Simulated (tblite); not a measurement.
Parent: `[SiH3:1][CH2:2][C:3]1=[CH:4][SiH2:5][CH2:6]1` with Si1–C2–C3–C4 -100°, C4H10Si2.

The geometries are computed with GFN2-xTB (gas phase). One conformer each, not checked by frequencies here.

```csv
coordinate of the parent,value
Si1–C2,1.912 Å
C2–C3,1.477 Å
C3=C4,1.344 Å
C4–Si5,1.877 Å
Si5–C6,1.927 Å
C3–C6,1.510 Å
Si1–C2–C3,111.2°
C2–C3–C4,130.7°
C2–C3–C6,124.5°
C4–C3–C6,104.8°
C3–C4–Si5,94.7°
C4–Si5–C6,73.0°
C3–C6–Si5,87.5°
```

Task: How does the shared frame change in `[NH2:1][CH2:2][C:3]1=[C:4]([CH2:5][SiH3:6])[CH2:7][SiH2:8]1` with H–N1–C2–C3 180° and 61°, N1–C2–C3–C4 -147°, C3–C4–C5–Si6 87°, C5H13NSi2? Atoms pair as Si1 = Si6, C2 = C5, C3 = C4, C4 = C3, Si5 = Si8, C6 = C7 (parent first).

Result: 
| parent | relative | value in the relative | change |
| --- | --- | --- | --- |
| Si1–C2 | Si6–C5 | 1.911 Å | -0.001 |
| C2–C3 | C5–C4 | 1.480 Å | +0.003 |
| C3=C4 | C4=C3 | 1.345 Å | +0.001 |
| C4–Si5 | C3–Si8 | 1.882 Å | +0.005 |
| Si5–C6 | Si8–C7 | 1.930 Å | +0.003 |
| C3–C6 | C4–C7 | 1.511 Å | +0.001 |
| Si1–C2–C3 | Si6–C5–C4 | 110.4° | -0.8 |
| C2–C3–C4 | C5–C4–C3 | 131.1° | +0.4 |
| C2–C3–C6 | C5–C4–C7 | 124.3° | -0.2 |
| C4–C3–C6 | C3–C4–C7 | 104.6° | -0.2 |
| C3–C4–Si5 | C4–C3–Si8 | 94.9° | +0.2 |
| C4–Si5–C6 | C3–Si8–C7 | 72.8° | -0.2 |
| C3–C6–Si5 | C4–C7–Si8 | 87.8° | +0.3 |

Of the parent's bonds, C4–Si5 changes most (+0.005 Å). Bonds of the relative outside the shared frame: N1–C2 1.457, C2–C3 1.492 Å. Point group C1 → C1.

Task: How does the shared frame change in `[O:1]=[S:2](=[O:3])([OH:4])[C:5]1=[C:6]([CH2:7][SiH3:8])[CH2:9][SiH2:10]1` with O1–S2–O4–H -124°, O1–S2–C5–C6 -40°, C5–C6–C7–Si8 72°, C4H10O3SSi2? Atoms pair as Si1 = Si8, C2 = C7, C3 = C6, C4 = C5, Si5 = Si10, C6 = C9 (parent first).

Result: 
```tsv
parent	relative	value in the relative	change
Si1–C2	Si8–C7	1.947 Å	+0.035
C2–C3	C7–C6	1.445 Å	-0.032
C3=C4	C6=C5	1.350 Å	+0.006
C4–Si5	C5–Si10	1.870 Å	-0.007
Si5–C6	Si10–C9	1.938 Å	+0.011
C3–C6	C6–C9	1.511 Å	+0.001
Si1–C2–C3	Si8–C7–C6	108.1°	-3.1
C2–C3–C4	C7–C6–C5	127.5°	-3.2
C2–C3–C6	C7–C6–C9	128.8°	+4.3
C4–C3–C6	C5–C6–C9	103.5°	-1.3
C3–C4–Si5	C6–C5–Si10	96.0°	+1.3
C4–Si5–C6	C5–Si10–C9	72.4°	-0.6
C3–C6–Si5	C6–C9–Si10	88.1°	+0.6
```

Of the parent's bonds, Si1–C2 changes most (+0.035 Å). Bonds of the relative outside the shared frame: O1=S2 1.444, S2=O3 1.433, S2–O4 1.632, S2–C5 1.727 Å. Point group C1 → C1.

Run times: 3 timed runs behind this (GFN2-xTB geometry optimisation; inputs of 16 to 21 atoms) needed 1.8 to 12 s of wall time each, on one thread of Intel Xeon at 2.5 GHz. The hosts were shared with other jobs.
